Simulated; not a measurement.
The numbers below are computed, except where a source is named.
Species: the plutonium ion Pu2+. Configuration: [Rn] 5f6 (the NIST ground configuration). Code: a radial shooting solver on a logarithmic mesh with Libxc functionals. Model: Dirac Kohn-Sham, PBEsol, spin-unpolarised, spherical densities, finite nucleus; open shells fill j = l - 1/2 first; Fermi nuclear charge, rms radius 5.8948 fm.

Radial electron density D(r) = 4 pi r^2 rho(r):

```
   r/bohr * D(r) (the largest magnitude, 181, reaches the edge; | marks zero)
0.0007305 |    *
0.0008573 |     *
 0.001006 |       *
 0.001181 |         *
 0.001374 |           *
 0.001613 |             *
 0.001893 |                *
 0.002203 |                   *
 0.002586 |                      *
 0.003034 |                          *
 0.003561 |                              *
 0.004145 |                                  *
 0.004865 |                                     *
 0.005709 |                                        *
 0.006646 |                                          *
 0.007799 |                                            *
 0.009152 |                                            *
  0.01074 |                                           *
   0.0125 |                                         *
  0.01467 |                                       *
  0.01722 |                                      *
  0.02004 |                                       *
  0.02352 |                                          *
   0.0276 |                                              *
  0.03239 |                                                   *
  0.03771 |                                                      *
  0.04426 |                                                      *
  0.05193 |                                                   *
  0.06046 |                                              *
  0.07095 |                                            *
  0.08326 |                                              *
  0.09771 |                                                  *
   0.1137 |                                                     *
   0.1335 |                                                  *
   0.1566 |                                         *
   0.1824 |                                  *
    0.214 |                                 *
   0.2511 |                                     *
   0.2947 |                                      *
   0.3431 |                                 *
   0.4026 |                       *
   0.4725 |                *
     0.55 |             *
   0.6455 |            *
   0.7575 |          *
   0.8889 |        *
    1.035 |     *
    1.214 |    *
    1.425 |   *
    1.659 |  *
    1.947 | *
    2.285 |*
    2.681 *
    3.121 *
    3.663 *
    4.298 *
    5.004 *
    5.872 *
    6.891 *
```

D(r) has 4 maxima, at r = 0.00845, 0.0409, 0.114, 0.281 bohr, and minima at 0.0175, 0.0721, 0.202 bohr, inside which lie 2.08, 10.90, 30.25 electrons.

Cost: the run behind this took 0.19 s on one thread (processor not recorded).
